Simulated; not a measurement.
Program: an electronic-structure code. Geometries: PBE0-D4/def2-TZVP. ΔE: electronic, gas phase. CBS: MP2 limit from def2 TZ/QZ plus the TZ coupled-cluster correction, frozen cores. Functionals use def2-TZVPP. HSE06 is defined as in plane-wave codes. Elements past krypton have def2 core potentials. For I, Zr outer-core shells are correlated without core-valence functions, which leaves a few kJ/mol of doubt a bond. Each species was taken in one conformer, which may not be the lowest.

Consider the formal exchange of groups at a Zr–F bond: `[OH][Zr]([OH])([F])[F]` + `N=C(S)I` → `[OH][Zr]([OH])([F])[I]` + `N=C(F)S`.

`[OH][Zr]([OH])([F])[F]`:

```xyz
7

O     1.595   -0.165    0.525
Zr   -0.044    0.380   -0.289
O    -1.487   -0.775    0.190
F    -0.458    2.161    0.273
F     0.166    0.363   -2.190
H     2.337   -0.542    0.988
H    -2.111   -1.422    0.504
```

`N=C(S)I`:

Cartesian coordinates in Å:
```
N 0.702 -0.313 1.272
C 0.063 -0.224 0.205
S -0.120 1.233 -0.767
I -0.903 -1.960 -0.535
H 1.137 0.564 1.561
H -0.878 0.701 -1.736
```

`[OH][Zr]([OH])([F])[I]`:

Cartesian coordinates in Å:
```
O -1.654 0.247 0.302
Zr 0.117 0.180 -0.376
O 1.126 -1.179 0.481
F 0.040 -0.203 -2.238
I 1.335 2.607 0.040
H -2.485 0.203 0.766
H 1.522 -1.853 1.026
```

`N=C(F)S`:

```xyz
6

N     0.697   -0.036   -1.047
C     0.534    0.032    0.183
F     1.602    0.121    0.974
S    -0.887    0.039    1.228
H    -0.171   -0.101   -1.565
H    -1.774   -0.055    0.227
```

(1) Is it downhill or uphill in electronic energy at CCSD(T)/CBS, and by how much? (An estimate is asked.)

(2) What do these levels give: r2SCANh-D4, HSE06-D4, revPBE, CAM-B3LYP, MP2/def2-SVP, CCSD(T)/def2-SVP? (Best estimate.)

Largest T1 diagnostic among the species: 0.017.

## Answers

(1) Computed: Uphill: ΔE = +0.31 eV.

(2) The program gave: r2SCANh-D4 0.17, HSE06-D4 0.17, revPBE 0.30, CAM-B3LYP 0.22, MP2/def2-SVP 0.21, CCSD(T)/def2-SVP 0.17 eV.

Leaving LDA and LC-ωPBE aside and taking each functional with its dispersion term where it has one, the values, not all of them listed here, spread over 0.32 eV, from r2SCAN0-D4 to BLYP-D4. LDA lies −0.10 eV from PBE without D4. From r2SCAN to r2SCAN0 (25 % exact exchange), in def2-TZVPP and without D4, ΔE moves by −0.09 eV.

Wall-clock times of runs on species here (6 to 7 atoms): LC-wPBE/def2-TZVPP single point (3 runs), 1.1 to 2 s each; PBE0-D4/def2-TZVPP single point (4 runs), 1.2 to 2.9 s each; r2SCAN0-D4/def2-TZVPP single point (4 runs), 1.9 to 5.5 s each; CCSD(T)/def2-SVP single point (4 runs), 0.95 to 14 s each; PBE0-D4/def2-TZVP relaxation (4 runs), 11 to 28 s each; CCSD(T)/def2-TZVPP single point (4 runs), 12 s to 5.2 min each. They ran on 2 to 4 threads of AMD EPYC 9B45 or Arm Neoverse V1 (where recorded). Some hosts were shared with other jobs. The program was a development build.
